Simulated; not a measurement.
Results of a calculation; reference values are marked as such.
Q: Cm85+, 11 electrons, occupied as [He] 2s1 2p6 3s2 (not the ground configuration). Code: a radial shooting solver on a logarithmic mesh with Libxc functionals. Model: Dirac Kohn-Sham, XLYP, spin-unpolarised, spherical densities, point nucleus. Some entries of the table are withheld. Estimate them.

| orbital | occ. | eigenvalue (eV) | <r> (bohr) |
|---|---|---|---|
| 1s1/2 | 2 | -138072.3 | 0.01276 |
| 2s1/2 | 1 | -33151.09 | (1) |
| 2p1/2 | 2 | -32475.29 | 0.04178 |
| 2p3/2 | 4 | -27545.27 | 0.05215 |
| 3s1/2 | 2 | -13582.22 | 0.1272 |
| 3p1/2 | 0 | -13348.53 | 0.1179 |
| 3p3/2 | 0 | -11967.31 | 0.1333 |
| 3d3/2 | 0 | -11719.49 | 0.1125 |
| 3d5/2 | 0 | -11416.60 | 0.1171 |
| 4s1/2 | 0 | -7298.632 | 0.2401 |
| 4f5/2 | 0 | -6339.609 | (2) |
| 4f7/2 | 0 | -6285.212 | (3) |

A: 
(1) 2s1/2 <r> (bohr): 0.05200
(2) 4f5/2 <r> (bohr): 0.2048
(3) 4f7/2 <r> (bohr): 0.2079

The run behind this took 0.08 s on one thread (processor not recorded).
